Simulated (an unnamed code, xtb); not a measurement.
**C5H7O2P: 6 structures ranked**

6 gas-phase structures of C5H7O2P, from a drawn sample of its isomers (lower ones may exist). Each was relaxed with GFN2-xTB; where two conformers were screened, the lower at r2SCAN-D4/def2-SVP is listed:

A. `C#C[P@](=O)(O)/C=C/C`, a singlet
B. `C#C[P@](=O)(O)C1CC1`, a singlet
C. `C#C[P@](=O)(O)C(=C)C`, a singlet
D. `OCPc1ccco1`, a singlet
E. `C=C[P@](=O)(O)C#CC`, a singlet
F. `COC1=CP=C(C)O1`, a singlet

**Question.** Estimate their order in r2SCAN-D4/def2-SVP energy at these geometries, lowest first.

**Answer.** Calculated order at r2SCAN-D4/def2-SVP: F (0.0), D (8.9), E (10.5), A (14.8), C (15.6), B (17.8) kcal/mol. Less than 1 kcal/mol parts A and C, so the order within that pair means little. CCSD(T)/def2-SVP + ΔMP2/def2-TZVPP after further relaxation puts E lowest instead.

Energies above the lowest of each column, in kcal/mol; the last columns are at B3LYP/def2-SVP geometries and were run for some of them only (a dash: not run or not comparable):

```
structure  GFN2-xTB  HF/STO-3G  r2SCAN-D4/def2-SVP  B3LYP/def2-SVP  CCSD(T)/def2-SVP + ΔMP2/def2-TZVPP
        F       0.3        0.0                 0.0             0.0                                19.0
        D      10.0       11.3                 8.9             6.7                                22.6
        E       1.1      138.3                10.5             8.3                                 0.0
        A       4.3      141.8                14.8            12.7                                   –
        C       3.8      143.5                15.6               –                                   –
        B       0.0      139.5                17.8               –                                   –
```

CCSD(T)/def2-SVP + ΔMP2/def2-TZVPP puts E lowest of those it was run on; GFN2-xTB picks B, HF/STO-3G picks F, r2SCAN-D4/def2-SVP picks F, B3LYP/def2-SVP picks F. CCSD(T)/def2-SVP + ΔMP2/def2-TZVPP orders those it was run on as E (0.0), F (19.0), D (22.6) kcal/mol. Some further structures that were screened fall inside this span and aren't listed. Flexible structures stand in one conformer each, not always the lowest. Frequencies (GFN2-xTB) were run for D, E, F alone. The ΔMP2 step shifts differences by up to 24.9 kcal/mol, which makes them less sure. ΔMP2 is the change of the MP2 energy from the smaller to the larger basis.

Over these structures GFN2-xTB departs from r2SCAN-D4/def2-SVP by 5.8 kcal/mol on average once a common shift is removed. The r2SCAN-D4/def2-SVP energy: about 3.3 s on a shared host (unnamed code, xtb 6.7.1).

Hardware used for the timed runs behind this: 2 threads of Intel Xeon at 2.7 GHz. The machines were shared with other jobs. The unnamed code was a development build.
